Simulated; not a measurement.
Results of a calculation; reference values are marked as such.
Ag XLVII, configuration 1s1. Level of theory: Dirac Kohn-Sham, PW91, spin-unpolarised, spherical densities, finite nucleus; Fermi nuclear charge, rms radius 4.5454 fm (a radial shooting solver on a logarithmic mesh with Libxc functionals).

Normalised radial functions P(r) = r R(r) (large component), r in bohr:

r,1s1/2
0.001452,1.0245
0.001676,1.1605
0.001952,1.3214
0.002272,1.5014
0.002645,1.7017
0.003055,1.9110
0.003556,2.1529
0.00414,2.4160
0.004819,2.6991
0.005566,2.9834
0.006479,3.2965
0.007543,3.6169
0.008781,3.9360
0.01014,4.2269
0.01181,4.5085
0.01374,4.7477
0.016,4.9253
0.01848,5.0190
0.02151,5.0205
0.02504,4.9061
0.02916,4.6659
0.03394,4.2994
0.0392,3.8464
0.04563,3.2812
0.05312,2.6641
0.06185,2.0425
0.07142,1.4933
0.08315,0.9951
0.0968,0.6059
0.1127,0.3321

1s1/2: eigenvalue -30592 eV, 0 radial nodes, <r> = 0.0307 bohr, 90 % of the charge inside 0.0550 bohr.

Time and hardware: the run behind this took 0.03 s (wall time) on one thread (processor not recorded).
